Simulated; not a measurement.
Results of a calculation; reference values are marked as such.
All-electron atom: In2+ in [Kr] 4d9 5s1 6s1 (not the ground configuration).

Code: a radial shooting solver on a logarithmic mesh with Libxc functionals. Model: Dirac Kohn-Sham, LDA (Slater exchange, Perdew-Wang correlation), spin-unpolarised, spherical densities, point nucleus; open shells fill j = l - 1/2 first.

Energy parts (hartree):
part                        energy
total                  -5875.94578
kinetic                 6172.98273
electron-nucleus      -14215.42319
Hartree                 2320.13145
exchange-correlation    -153.63677

Orbitals (lengths in bohr, moments of r in powers of bohr; <r^-3> diverges for s and p1/2):
orbital,occ.,eigenvalue (hartree),<r^4>,<r^-3>,<r>,<r^2>
1s1/2,2,-1019.199,3.729e-06,-,0.02974,0.001197
2s1/2,2,-153.5433,0.0006521,-,0.1282,0.01945
2p1/2,2,-143.3430,0.0004212,-,0.1085,0.01447
2p3/2,4,-135.6048,0.0004917,4015,0.1138,0.01578
3s1/2,2,-30.01345,0.02972,-,0.3489,0.1394
3p1/2,2,-25.89184,0.02897,-,0.3398,0.1342
3p3/2,4,-24.49383,0.03274,738.6,0.3509,0.1430
3d3/2,4,-17.17661,0.02843,115.4,0.3224,0.1237
3d5/2,6,-16.88980,0.02954,108.0,0.3260,0.1263
4s1/2,2,-5.46347,0.9704,-,0.8439,0.8065
4p1/2,2,-4.10688,1.293,-,0.8938,0.9134
4p3/2,4,-3.85562,1.475,132.7,0.9235,0.9749
4d3/2,4,-1.73502,3.887,14.21,1.118,1.477
4d5/2,5,-1.70055,4.078,13.16,1.132,1.512
5s1/2,1,-1.09050,43.00,-,2.188,5.382
5p1/2,0,-0.79326,81.63,-,2.545,7.324
5p3/2,0,-0.76456,91.87,15.24,2.624,7.780
5d3/2,0,-0.40468,448.0,1.090,3.900,17.20
5d5/2,0,-0.40203,459.7,1.024,3.928,17.44
6s1/2,1,-0.41089,919.0,-,4.829,25.88

The highest occupied level is 6s1/2 at -11.181 eV. The configuration is held as typed, so some empty levels lie below it. Summed over all electrons, <r^2> = 54.58 bohr^2, which gives a Langevin (diamagnetic) susceptibility term of -43.2 x 10^-6 cm^3/mol.

The run behind this took 0.14 s of wall time on one thread (processor not recorded).
